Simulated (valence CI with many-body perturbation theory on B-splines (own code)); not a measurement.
Values are calculated unless marked as measured or tabulated.
**Mt⁶⁺: what the settings do**

Level of theory: valence CI with perturbative core correlation (CI+MBPT): three valence electrons over a frozen Dirac-Fock core [Rn] 5f14, a basis of 6 s, 6 p, 5 d, 5 f, 1 g functions for each j, with the one-electron correlation potential Σ1 (screened to all orders), the two-electron term Σ2, the three-electron term Σ3, Breit, model QED; selected single and double excitations, second order for the rest, scaled by the run's own slope (own B-spline code, finite nucleus).

No measured spectrum was set against this ion. As an estimate, terms of the open shell hold to 2 to 4 % of their energy, and close levels can change places; different configurations can be misplaced against each other by 1,000 to 8,000 cm⁻¹. Only levels of the ground parity were solved; by the run's estimate the other parity begins above the list, which can be wrong where configurations are misplaced. The start configuration was taken from a lighter ion of the sequence.

The reference run has the lowest level (6d3/2^3) J=3/2 and an ionisation energy of 80.7811 eV. Its largest variational space holds 3645 state functions.

Levels are named by their leading jj configuration (3d3/2^4 stands for four electrons in 3d with j = 3/2), which in mixed levels can hold well under half, so a name can repeat and another be missing. Letters in brackets count levels of one name in rising energy.

Changed runs:
A. averaging of valence orbitals over low configurations on → off
B. correlating orbitals by l 3 3 3 3 1 → 3 3 1 0 1
C. hole-hole ladder in Σ2 on → off; scale of Σ1 1 → 0
D. closed core [Rn] 5f14 → [Rn] 5f14 6d1 (bad on purpose)

Excitation energies of the reference run in cm⁻¹, and shifts in cm⁻¹:

| Level | Reference | A | B | C |
| --- | --- | --- | --- | --- |
| (6d3/2^2 6d5/2) J=5/2 [a] | 18645 | +39 | -171 | -2389 |
| (6d3/2^2 6d5/2) J=3/2 | 23888 | -6.8 | -18 | -1936 |
| (6d3/2^2 6d5/2) J=7/2 | 26247 | +12 | -93 | -2600 |
| (6d3/2^2 6d5/2) J=1/2 | 27308 | -21 | +23 | -1929 |
| (6d3/2^2 6d5/2) J=9/2 | 28088 | -10 | -60 | -2471 |
| (6d3/2^2 6d5/2) J=5/2 [b] | 42942 | -37 | +246 | -2757 |
| (6d3/2 6d5/2^2) J=7/2 [a] | 45579 | +20 | -92 | -4433 |
| (6d3/2 6d5/2^2) J=9/2 | 48696 | +20 | -138 | -4782 |
| (6d3/2 6d5/2^2) J=3/2 [a] | 51405 | -1.3 | +100 | -4005 |
| (6d3/2 6d5/2^2) J=1/2 | 51554 | -15 | +29 | -4144 |
| (6d3/2 6d5/2^2) J=11/2 | 57251 | -25 | -36 | -4874 |
| (6d3/2 6d5/2^2) J=5/2 [a] | 58346 | -46 | +185 | -3921 |
| Ionisation energy (eV) | 80.7811 | +0.0067 | -0.0655 | -1.8243 |

Run D: It gave no result: the perturbation theory needs a core of closed shells. The program said: "the core must hold closed shells only".

Timing: 4 of the runs behind this needed 35 to 44 s of wall time each, on one thread of AMD EPYC 9R45 (Zen 5). The hosts were shared with other jobs.
